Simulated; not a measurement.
Reactions of `[CH3][Ga]([CH3])[O][Ga]([CH3])[CH3]`.

Gas-phase electronic energies from the program, PBE0-D4/def2-TZVP geometries. CCSD(T)/CBS is the MP2 limit (def2-TZVPP, def2-QZVPP) plus CCSD(T) − MP2 in def2-TZVPP, frozen cores. This one scheme is used for every species, atoms too. Functionals use def2-TZVPP. Open shells (•) are unrestricted, without spin–orbit coupling. Spin–orbit coupling would lower the free atoms: a little for C, O; clearly for Ga. Elements past krypton have def2 core potentials. Bonds to Ga, Ge, Se, Te are less sure, by a few kJ/mol each and by 10 to 20 or more in all where they break to atoms, as the def2 sets lack core-valence functions. Scalar relativity is left out up to krypton. Each species was taken in one conformer, which may not be the lowest.

```tsv
reaction	ωB97M-V (eV)	r2SCAN-D4 (eV)	CCSD(T)/CBS(def2) (eV)
`[CH3][Ga]([CH3])[O][Ga]([CH3])[CH3]` → 4 C• + 2 Ga• + 12 H• + O•	71.45	71.80	71.82
`[CH3][Ga]([CH3])[O][Ga]([CH3])[CH3]` + `C[C](=N)[GeH3]` → `C/[C]([GeH3])=[N]\[Ga]([CH3])[CH3]` + `[CH3][Ga]([CH3])[OH]`	0.45	0.41	0.45
`[CH3][Ga]([CH3])[O][Ga]([CH3])[CH3]` + H₂Te → `[CH3][Ga]([CH3])[TeH]` + `[CH3][Ga]([CH3])[OH]`	-0.51	-0.53	-0.53
`[CH3][Ga]([CH3])[O][Ga]([CH3])[CH3]` + `CN(C)N` → `CN(C)[NH][Ga]([CH3])[CH3]` + `[CH3][Ga]([CH3])[OH]`	0.23	0.25	0.22
`[CH3][Ga]([CH3])[O][Ga]([CH3])[CH3]` + H₂ → `[CH3][GaH][CH3]` + `[CH3][Ga]([CH3])[OH]`	0.57	0.65	0.68
`[CH3][Ga]([CH3])[O][Ga]([CH3])[CH3]` + NH₃ → `[CH3][Ga]([CH3])[NH2]` + `[CH3][Ga]([CH3])[OH]`	0.25	0.28	0.26
`[CH3][Ga]([CH3])[O][Ga]([CH3])[CH3]` + `O[SiH3]` → `[CH3][Ga]([CH3])[O][SiH3]` + `[CH3][Ga]([CH3])[OH]`	-0.21	-0.20	-0.18
`[CH3][Ga]([CH3])[O][Ga]([CH3])[CH3]` + H–F → `[CH3][Ga]([CH3])[F]` + `[CH3][Ga]([CH3])[OH]`	-0.42	-0.42	-0.29
`[CH3][Ga]([CH3])[O][Ga]([CH3])[CH3]` + H₂Se → `[CH3][Ga]([CH3])[SeH]` + `[CH3][Ga]([CH3])[OH]`	-0.47	-0.48	-0.45
`[CH3][Ga]([CH3])[O][Ga]([CH3])[CH3]` + H₂O → `[CH3][Ga]([CH3])[OH]` + `[CH3][Ga]([CH3])[OH]`	-0.01	0.00	0.06
```

Largest T1 diagnostic: 0.014, for `C/[C]([GeH3])=[N]\[Ga]([CH3])[CH3]`.

Wall times of runs on species here (2 to 20 atoms): PBE0-D4/def2-TZVPP single point (19 runs), 0.05 to 7 s each on 2 to 5 threads, plus one NVIDIA H100 GPU for 4 of the runs; PBE0-D4/def2-TZVP vibrational analysis (14 runs), 0.15 s to 3.7 min each on 2 to 4 threads, plus one NVIDIA H100 GPU for one of the runs. They ran on various AMD EPYC and Arm Neoverse processors (where recorded). Some hosts and some GPUs were shared with other jobs. The program was a development build.
